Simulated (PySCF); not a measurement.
[WF(CO)5]-, C5FO5W (charge -1 and singlet state).
Bonds: W1–F2, W1–C3, W1–C5, W1–C7, W1–C9, W1–C11, C3–O4, C5–O6, C7–O8, C9–O10, C11–O12.

Computed by this run: PBE0-D3(BJ)/def2-SVP geometry optimisation, gas phase, def2 core potentials past Kr in PySCF 2.14.0; density fitting, grid level 1; the optimiser is geomeTRIC in internal coordinates, started from a GFN2-xTB structure with every atom displaced at random (about 0.03 Å).

Step 0: E = -19934.0367 eV
```
atom  x, y, z in Å  |  force x, y, z in eV/Å
W1      0.0619   -0.0756    0.3234   -3.791   3.309   1.951
F2     -0.0213   -0.0175    2.4655    0.247  -0.083  -0.848
C3     -0.0537   -0.0021   -1.6777    1.652  -0.463   1.105
O4      0.1107    0.0133   -2.8242   -0.654   0.157  -0.877
C5      1.9895   -0.0148    0.2505    1.425  -0.404  -0.412
O6      3.1299    0.0180    0.1342    1.524   0.169  -0.046
C7     -1.9676   -0.0136    0.2721    0.508  -0.355   0.102
O8     -3.0929    0.0019    0.1106   -1.811   0.152  -0.165
C9     -0.0162    2.0144    0.3447    0.629  -1.599  -0.257
O10    -0.0308    3.1357    0.1840   -0.242   1.948  -0.008
C11    -0.0198   -2.0047    0.3051    0.848  -0.883  -0.678
O12     0.0256   -3.1376    0.1627   -0.335  -1.948   0.133
```

Step 1: E = -19934.6275 eV
```
atom  x, y, z in Å  |  force x, y, z in eV/Å
W1      0.0233   -0.0393    0.3498   -0.782   0.677   0.367
F2     -0.1253    0.0353    2.4360    0.223  -0.102  -0.357
C3      0.0528   -0.0043   -1.6412    0.448  -0.155   0.567
O4      0.1791    0.0117   -2.7984   -0.263   0.062  -0.434
C5      2.0701   -0.0286    0.1762   -0.100  -0.003   0.337
O6      3.2173   -0.0066    0.0212   -0.197  -0.021  -0.122
C7     -2.0723   -0.0098    0.2936    0.522  -0.118  -0.093
O8     -3.2118    0.0065    0.1433   -0.154   0.027  -0.002
C9     -0.0177    2.0703    0.3604    0.216  -0.983  -0.249
O10    -0.0450    3.2086    0.2324   -0.058   0.461   0.079
C11     0.0106   -2.0878    0.2925    0.249   0.000  -0.160
O12     0.0344   -3.2387    0.1851   -0.104   0.155   0.066
```

**Question.** Estimate the geometry and energy of step 2. (The exact step hangs on the optimiser's Hessian estimate; all steps are aligned on step 1, rigid shifts and turns removed.)

**Answer.** E = -19934.7009 eV, largest force 0.435 eV/Å
```
atom  x, y, z in Å  |  force x, y, z in eV/Å
W1      0.0084   -0.0247    0.3531   -0.234   0.155   0.117
F2      0.0279   -0.0145    2.4033   -0.024  -0.033   0.233
C3     -0.0094    0.0234   -1.6269    0.228  -0.106  -0.169
O4      0.0126    0.0613   -2.7943   -0.098   0.020  -0.048
C5      2.0592   -0.0037    0.2749    0.421   0.008  -0.110
O6      3.2096    0.0232    0.1468   -0.424  -0.030   0.031
C7     -2.0670   -0.0336    0.2428    0.326   0.051   0.054
O8     -3.2058   -0.0309    0.0678   -0.090  -0.020  -0.023
C9      0.0265    2.0428    0.3097   -0.160  -0.282  -0.031
O10     0.0184    3.1861    0.1818    0.065   0.224  -0.005
C11     0.0144   -2.0796    0.2921   -0.022  -0.330  -0.039
O12     0.0208   -3.2325    0.2000    0.011   0.341  -0.010
```

The energy changes by -0.0734 eV. The first-order estimate −F·Δx gives -0.1586 eV and the mean of the old and new forces, exact on a quadratic surface, -0.0719 eV. The step makes an angle of 77° with the force vector and moves no atom by more than 0.174 Å.

The cost below is that of the whole optimisation. Time: 6.3 min; peak memory 0.81 GiB. Hardware: one thread of an Arm Neoverse N1, no GPU, shared host.
